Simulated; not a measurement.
The radon ion Rn3+, 83 electrons, occupied as [Hg] 6p3. All-electron calculation, non-relativistic Kohn-Sham, exchange-only B88, spin-polarised, spherical densities, point nucleus; open shells are filled with parallel spins first (spin-orbit coupling, left out, can overturn this in heavy ions); relativity is left out, which matters for an element this heavy. Program: a radial shooting solver on a logarithmic mesh with Libxc functionals. Some entries of the table are withheld. Estimate them.

orbital,occ.,eigenvalue (hartree),<r> (bohr)
1s up,1,-3208.165,0.01759
1s down,1,-3208.162,0.01759
2s up,1,-547.9755,0.07383
2s down,1,-547.9744,0.07383
2p up,3,-528.8018,0.06231
2p down,3,-528.7997,0.06231
3s up,1,-134.5110,0.1849
3s down,1,-134.5094,0.1849
3p up,3,-125.2792,0.1757
3p down,3,-125.2772,0.1757
3d up,5,-108.0321,0.1527
3d down,5,-108.0302,0.1527
4s up,1,-32.34287,0.4003
4s down,1,-32.33969,0.4002
4p up,3,-28.20397,0.4014
4p down,3,-28.20055,0.4014
4d up,5,-20.52639,0.4018
4d down,5,-20.52279,0.4017
4f up,7,-10.01280,0.3993
4f down,7,-10.00903,0.3993
5s up,1,-6.96127,0.8593
5s down,1,-6.95194,0.8589
5p up,3,-5.47683,0.9087
5p down,3,-5.46654,0.9074
5d up,5,-2.97507,1.061
5d down,5,-2.95669,1.054
6s up,1,(1),1.984
6s down,1,(2),1.970
6p up,3,-1.25696,2.227
6p down,0,-1.14463,2.239
6d up,0,(3),2.975
6d down,0,(4),3.157
5f up,0,-0.62216,2.159
7s up,0,-0.61593,4.118
5f down,0,-0.54038,2.159

Answer. 
(1) 6s up eigenvalue (hartree): -1.63563
(2) 6s down eigenvalue (hartree): -1.52895
(3) 6d up eigenvalue (hartree): -0.71631
(4) 6d down eigenvalue (hartree): -0.62432

Timing: the run behind this needed 0.33 s of wall time on one thread (processor not recorded).
